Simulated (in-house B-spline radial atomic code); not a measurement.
**Ionising Fr IX (Fr8+) with different functionals**

Computed with an all-electron radial atomic-structure program (B-spline basis): four-component Dirac-Coulomb Hamiltonian, Fermi nucleus of rms radius 5.6951 fm, spin-restricted, spherical fractional occupations for the functionals, and exact exchange of hybrids averaged over the configuration. The ionisation energy is the difference of two self-consistent energies, [Xe] 4f14 5d10 6s1 → [Xe] 4f14 5d10, without Breit or QED terms; ε is the level of the shell that loses the electron (mean over j).

| method | rung | ΔSCF (eV) | -ε(6s) (eV) |
| --- | --- | --- | --- |
| PBE0 | global hybrid | ? | ? |
| B3LYP | global hybrid | 123.48 | 117.81 |
| BHandHLYP | global hybrid | 122.82 | 119.32 |
| wB97X | range-separated hybrid | ? | ? |

**Question.** What does wB97X give?

**Answer.** ΔSCF 122.15 eV, and -ε(6s) = 119.96 eV.

**Question.** What does PBE0 give?

**Answer.** ΔSCF 122.95 eV, and -ε(6s) = 117.73 eV.

**Question.** Among the functionals, which spreads more, the ΔSCF values or the orbital energies?

**Answer.** The orbital energies: ΔSCF values span about 1.33 eV and the orbital energies 2.23 eV.

**Question.** How do they compare with the NIST value?

**Answer.** NIST lists 120 eV ± 2.2 (tabulated theory, ground level to ground level). Errors run from +2.15 to +3.48 eV; all lie within about twice that uncertainty, so the table can't rank the methods.

Timing: 4 timed runs behind this took 4.2 to 14 s of wall time each, on one thread (processor not recorded).
